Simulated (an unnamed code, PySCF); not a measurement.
Reaction R1 → P1, each structure at its B3LYP-D3(BJ)/def2-TZVP stationary point, reached from a drawn start; harmonic modes at that level show minima.
R1, ClH7OSiSn (SMILES Cl.[SiH3][O][SnH3]) (charge 0, multiplicity 1):
```json
[
 {"atom": "Si", "x (Å)": "-1.6420", "y (Å)": "-0.5578", "z (Å)": "0.2143"},
 {"atom": "O", "x (Å)": "-0.1823", "y (Å)": "0.1054", "z (Å)": "-0.1587"},
 {"atom": "Sn", "x (Å)": "1.6700", "y (Å)": "-0.1447", "z (Å)": "0.5654"},
 {"atom": "H", "x (Å)": "-2.0003", "y (Å)": "-0.2746", "z (Å)": "1.6263"},
 {"atom": "H", "x (Å)": "-2.6549", "y (Å)": "0.0338", "z (Å)": "-0.6857"},
 {"atom": "H", "x (Å)": "-1.6098", "y (Å)": "-2.0303", "z (Å)": "0.0328"},
 {"atom": "H", "x (Å)": "1.4964", "y (Å)": "-1.3096", "z (Å)": "1.8019"},
 {"atom": "H", "x (Å)": "2.5746", "y (Å)": "-0.6926", "z (Å)": "-0.7659"},
 {"atom": "H", "x (Å)": "2.1131", "y (Å)": "1.3947", "z (Å)": "1.1356"},
 {"atom": "Cl", "x (Å)": "0.2926", "y (Å)": "2.1843", "z (Å)": "-2.3320"},
 {"atom": "H", "x (Å)": "-0.0576", "y (Å)": "1.2913", "z (Å)": "-1.4339"}
]
```
P1, ClH7OSiSn (SMILES [OH][SnH3].[SiH3]Cl) (charge 0, multiplicity 1, Z-matrix in Å and degrees):
```
O
H 1 0.9634
Sn 1 1.9907 2 112.06
H 3 1.7035 1 102.58 2 169.15
H 3 1.7102 4 112.63 1 -116.27
H 3 1.7118 4 113.10 5 -127.67
Cl 2 2.7580 1 115.85 3 86.48
Si 7 2.0815 2 79.39 1 33.95
H 8 1.4705 7 109.15 2 51.89
H 8 1.4725 9 112.71 7 121.24
H 8 1.4783 9 110.27 10 122.81
```

P less R. No zero-point or thermal terms; no spin–orbit coupling. One arrangement of each flexible species, with no search for the lowest. No counterpoise correction.

Run with the unnamed code with Gaussian orbitals; PySCF for the D3/D4 terms. No computed number here is a measurement. Elements past Kr take the def2 small-core potentials, without spin–orbit coupling.

Question: One of these levels gives 27.0 kJ/mol for the reaction energy. Which?
A. BLYP/def2-TZVPPD
B. BHLYP-D4/def2-TZVPPD
C. PBE/def2-TZVPPD
D. r2SCAN/def2-TZVPPD

Answer: B, BHLYP-D4/def2-TZVPPD. The others give 15.7 (PBE/def2-TZVPPD), 23.7 (BLYP/def2-TZVPPD), 20.5 (r2SCAN/def2-TZVPPD)
